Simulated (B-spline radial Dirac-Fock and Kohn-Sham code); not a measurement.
## Diagram lines of Ra⁶⁹⁺

System: radium as Ra⁶⁹⁺, configuration [Ar] 3d1.

Method: Dirac-Fock energy differences between relaxed states, corrected for Breit and QED terms. Computed with a radial atomic solver. A line energy is the difference of two single-hole energies; the list is a selection of electric-dipole transitions between resolved j subshells. Correlation and solid-state effects are left out.

```csv
line,energy (eV),wavelength (Å)
Kβ1 (K-M3),101057.2,0.12269
Kβ3 (K-M2),100249.5,0.12368
Kα1 (K-L3),88646.0,0.13986
Kα2 (K-L2),85556.8,0.14491
Lβ3 (L1-M3),16203.2,0.76518
Lβ4 (L1-M2),15395.5,0.80533
Lη (L2-M1),14404.0,0.86076
Lℓ (L3-M1),11314.8,1.0958
```
